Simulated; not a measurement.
Species: the nobelium ion No96+. Configuration: [He] 2s2 2p2. Calculated with a radial shooting solver on a logarithmic mesh with Libxc functionals: non-relativistic Kohn-Sham, PBE, spin-polarised, spherical densities, point nucleus; open shells are filled with parallel spins first (spin-orbit coupling, left out, can overturn this in heavy ions); relativity is left out, which matters for an element this heavy.

Normalised radial functions P(r) = r R(r), r in bohr:

r,1s up,1s down,2p down
0.0009653,1.7946,1.7952,0.0182
0.00116,2.1147,2.1153,0.0260
0.001406,2.4989,2.4996,0.0377
0.001703,2.9373,2.9382,0.0546
0.002064,3.4306,3.4316,0.0787
0.002501,3.9756,3.9768,0.1129
0.00303,4.5641,4.5654,0.1614
0.003672,5.1802,5.1817,0.2294
0.004449,5.7988,5.8004,0.3237
0.005348,6.3604,6.3621,0.4468
0.006479,6.8677,6.8695,0.6194
0.007851,7.2372,7.2390,0.8483
0.009513,7.4052,7.4068,1.1449
0.01153,7.3117,7.3130,1.5183
0.01397,6.9145,6.9152,1.9709
0.01692,6.2061,6.2060,2.4934
0.0205,5.2290,5.2282,3.0576
0.02465,4.1308,4.1294,3.5892
0.02986,2.9516,2.9496,4.0590
0.03618,1.8871,1.8851,4.3473
0.04384,1.0546,1.0532,4.3602
0.05312,0.5007,0.5000,4.0384
0.06437,0.1951,0.1948,3.3966
0.07799,0.0599,0.0598,2.5424
0.0945,0.0138,0.0137,1.6529
0.1136,0.0024,0.0024,0.9326
0.1376,0.0003,0.0003,0.4195
0.1668,0.0000,0.0000,0.1471
0.2021,0.0000,0.0000,0.0382

1s up: eigenvalue -136800 eV, 0 radial nodes, <r> = 0.0148 bohr, 90 % of the charge inside 0.0263 bohr. 1s down: eigenvalue -136747 eV, 0 radial nodes, <r> = 0.0148 bohr, 90 % of the charge inside 0.0262 bohr. 2p down (empty): eigenvalue -32520 eV, 0 radial nodes, <r> = 0.0504 bohr, 90 % of the charge inside 0.0808 bohr.

Run time: the run behind this took 0.04 s of wall time on one thread (processor not recorded).
